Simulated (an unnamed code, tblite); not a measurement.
Removing and adding an electron: Al(PMe2H)F3 (C₂H₇AlF₃P). Total charge 0; singlet. Geometry: PBE0-D4/def2-SVP. The unnamed code, gas phase; energy differences of separate SCF runs; the oxidised species was run as a doublet alone; the reduced species was run as a doublet alone.

```xyz
14

Al    0.546   -2.087   -0.012
P    -0.161    0.156   -0.599
C    -1.614    0.594    0.408
C     1.168    1.305   -0.122
H    -0.512    0.551   -1.913
H    -2.470   -0.018    0.089
H    -1.869    1.660    0.337
H    -1.371    0.328    1.447
H     1.442    1.062    0.915
H     2.044    1.122   -0.759
H     0.861    2.358   -0.198
F     0.678   -1.591    1.590
F     1.984   -2.333   -0.819
F    -0.724   -3.108   -0.362
```

The xTB rows come from tblite. HSE06 is defined as in plane-wave codes, on full-range PBE exchange. Correlated methods freeze 15 core orbitals. The rows differ in basis, and correlated rows in double-zeta sets carry the largest basis error.

Estimate orbital energies and vertical ionisation energies and electron affinities at: GFN1-xTB; GFN2-xTB; HF/def2-SVP; PBE-D4/def2-TZVP; PBE-D4/def2-TZVPD; PBE0-D4/def2-TZVP; PBE0-D4/def2-TZVPD; HSE06-D4/def2-TZVP; HSE06-D4/def2-TZVPD; MP2/def2-SVP; CCSD/def2-SVP; CCSD(T)/def2-SVP.


| level | −HOMO (eV) | vertical IE (eV) | −LUMO (eV) | vertical EA (eV) | HOMO–LUMO gap (eV) | IE − EA (eV) | remarks |
| --- | --- | --- | --- | --- | --- | --- | --- |
| GFN1-xTB | 12.43 | 15.24 | 7.11 | 4.12 | 5.32 | 11.12 | – |
| GFN2-xTB | 11.60 | 14.37 | 5.35 | 2.62 | 6.24 | 11.75 | – |
| HF/def2-SVP | – | 10.77 | – | – | – | – | – |
| PBE-D4/def2-TZVP | 7.45 | 10.34 | 0.99 | – | 6.46 | – | – |
| PBE-D4/def2-TZVPD | 7.51 | – | 1.24 | -0.42 | 6.26 | – | HOMO above zero (-1 doublet) |
| PBE0-D4/def2-TZVP | 8.82 | 10.83 | 0.11 | – | 8.71 | – | – |
| PBE0-D4/def2-TZVPD | 8.85 | – | 0.49 | -0.61 | 8.36 | – | HOMO above zero (-1 doublet) |
| HSE06-D4/def2-TZVP | 8.42 | 10.81 | 0.49 | – | 7.94 | – | – |
| HSE06-D4/def2-TZVPD | 8.45 | – | 0.84 | -0.59 | 7.61 | – | HOMO above zero (-1 doublet) |
| MP2/def2-SVP | – | 11.05 | – | – | – | – | – |
| CCSD/def2-SVP | – | 11.09 | – | – | – | – | – |
| CCSD(T)/def2-SVP | – | 11.03 | – | – | – | – | – |

   A HOMO above zero means that the electron is unbound at that level or that self-interaction error raises the level; the energy of removing that electron tells which. Raw xTB energy differences between charge states are shifted by several eV; the methods need an empirical correction for them. A negative affinity means that the extra electron isn't bound; its size then hangs on the basis.

Run times (inputs of 14 atoms), wall time on Intel Xeon at 2.5 GHz: PBE-D4/def2-TZVP single point in the unnamed code (2 runs), 4.9 to 16 s each on 4 threads; PBE-D4/def2-TZVPD single point in the unnamed code (2 runs), 9.5 to 24 s each on 4 threads; PBE0-D4/def2-TZVP single point in the unnamed code (2 runs), 9 to 29 s each on 4 threads; PBE0-D4/def2-TZVPD single point in the unnamed code (2 runs), 16 to 75 s each on 4 threads; CCSD(T)/def2-SVP single point in the unnamed code (2 runs), 40 s to 3.2 min each on 4 threads. The times give a sense of scale, and aren't a controlled comparison. The hosts were shared with other jobs. The unnamed code was a development build.
